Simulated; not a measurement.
Ag III, 45 electrons, occupied as [Kr] 4d9. Method: scalar-relativistic Kohn-Sham, XLYP, spin-polarised, spherical densities, finite nucleus; open shells are filled with parallel spins first (spin-orbit coupling, left out, can overturn this in heavy ions); Fermi nuclear charge, rms radius 4.5454 fm; computed with a radial shooting solver on a logarithmic mesh with Libxc functionals.

X-ray form factor f0, the Fourier transform of the density (f0(0) = 45):

sin(theta)/lambda (1/angstrom),f0 (electrons)
0.05,44.453
0.1,42.915
0.15,40.647
0.2,37.970
0.25,35.175
0.3,32.475
0.4,27.793
0.5,24.239
0.6,21.630
0.8,18.042
1,15.281
1.25,12.209
1.5,9.679
2,6.646

Time and hardware: the calculation behind this needed 0.24 s of wall time on one thread (processor not recorded).
